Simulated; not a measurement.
The structure below was handed to an optimiser as a first guess. AlBCl4, start arrangement: three ligands on one centre, atom Al1.

```xyz
6

Al    -0.2697     0.0000    -0.4570
B     -0.2697     0.0000     1.5930
Cl     1.8258     0.0000    -1.2197
Cl    -1.3175     1.8148    -1.2197
Cl    -1.3175    -1.8148    -1.2197
Cl     1.3485     0.0000     2.5230
```
Charge 0, spin multiplicity 1.

Question: Does this structure survive relaxation with PBE0-D3(BJ)/def2-TZVP, restricted as run, and what comes out?

Answer: After 21 energy evaluations the energy has fallen by 63.9 kcal/mol and the atoms rearrange to a network that is three-dimensional, 5 bonds (1 Al with 3 neighbours, 1 B with 3 neighbours, 4 Cl with 1 neighbour), SMILES Cl[B](Cl)[Al]([Cl])[Cl]. Against the start: No longer counted as bonds: Al1–Cl3 (2.23 → 3.36 Å). Newly counted as bonds: B2–Cl3 (3.51 → 1.74 Å). The end point (C2v): very flat minimum (lowest mode 8 cm⁻¹; its symmetry is not resolved).

Final geometry:
```xyz
6

Al    -0.8223     0.0000    -0.5637
B      0.9185     0.0000     0.6323
Cl     2.5030     0.0000    -0.0979
Cl    -1.7050     1.7905    -1.1721
Cl    -1.7050    -1.7905    -1.1721
Cl     0.8106     0.0000     2.3735
```

Bonds are judged by distance (1.2 times the sum of covalent radii, 1.32 for bridging hydrogen, 1.5 where pieces are held stiffly; atoms across a flat four-ring of two O, N, S or halogen bridges, and doubly bridged s-block atoms, are not joined).
